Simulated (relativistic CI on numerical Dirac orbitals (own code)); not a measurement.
# Lr34+: sensitivity of the levels to the model

Base calculation: Dirac-Coulomb-Breit CI, orbitals from a KLI potential per configuration, model QED, unscaled Slater integrals.

CI space (outside the closed core [Kr] 4d10 4f14): 5s2 5p6 5d, 5s2 5p6 5f, 5s2 5p5 5d2, 5s2 5p6 5g, 5s2 5p6 6s, 5s2 5p5 5d 5f, 5s 5p6 5d2, 5s2 5p6 6p, 5s2 5p5 5d 5g, 5s 5p6 5d 5f, 5s2 5p6 6d, 5s2 5p5 5d 6s, 5s 5p6 5d 5g, 5s2 5p6 6f, 5s2 5p5 5d 6p, 5s2 5p6 7s, 5s2 5p6 7p, 5s2 5p6 6g, 5s 5p6 5f 6s, 5p6 5d3, 5p5 5d4, 5p5 5d3 5f, 5p6 5d 5f2, 5p6 5f3, 5p5 5d2 5f2, 5p6 5f2 5g, 5p6 5f2 6s, 5p5 5d 5f3, 5s 5p6 5f2, 5s 5p5 5f3. Double excitations out of closed p, d and f shells are left out; levels of such configurations are missing from the list, as are those of other unlisted configurations, and high levels can miss mixing partners. These lack a partner that the ground configuration has and come out too high: 5s2 5p5 5d 5g, 5s2 5p5 5d 6s, 5s2 5p5 5d 6p, 5s2 5p6 6p, 5s2 5p6 6d.

The lowest level and the first level of each name with at least 55 % of one term (blank where a level has no safe partner in the second run):

```tsv
Level	Base (cm⁻¹)	Shift (cm⁻¹)
5s2 5p6 5d 2D_3/2	0	0
5s2 5p6 5d 2D_5/2	197711	-408
5s2 5p5 5d2 4D°_1/2	1084785	+2348
5s2 5p5 5d2 4G°_9/2	1277102	+1985
5s2 5p5 5d2 2H°_11/2	1303470	+1980
5s2 5p5 5d2 2G°_9/2	1353247	+1977
5s2 5p5 5d2 2F°_5/2	1402164	+1605
5s2 5p5 5d2 4G°_11/2	1474098	+1598
5s2 5p5 5d2 2P°_1/2	1475301	+1990
5s2 5p6 5f 2F°_7/2	1713047	+391
5s2 5p6 6s 2S_1/2	1988440	-5719
5s2 5p6 6p 2P°_1/2	2343986	-861
5s2 5p5 5d 5f 4G_5/2	2617946	+2380
5s2 5p5 5d 5f 4D_1/2	2686922	+2425
```

At this charge energies of transitions that change n are usually good to better than 1 %, and those within a shell (Δn = 0) to a few per cent.

Problem. One thing was changed in a second run, which moved the levels as shown. Which?
A. configuration mixing switched off
B. one mean potential for all configurations
C. Breit term removed
D. QED terms removed

Solution. D. QED terms removed. QED shifts follow the density of s (and p1/2) electrons at the nucleus, so configurations move by their count of such electrons; where none moves, the smaller shifts of p3/2 electrons and of j = l + 1/2 against j = l − 1/2 set the pattern.

LS names give the leading component of a level, which can be under half, so a name can repeat, a term be missing and a line seem to break the LS rules.

Time and hardware: of two timed runs behind this, the shorter needed 10 s of wall time and the longer 12 s, on one thread of Arm Neoverse V2. The hosts were shared with other jobs, which can slow a run.
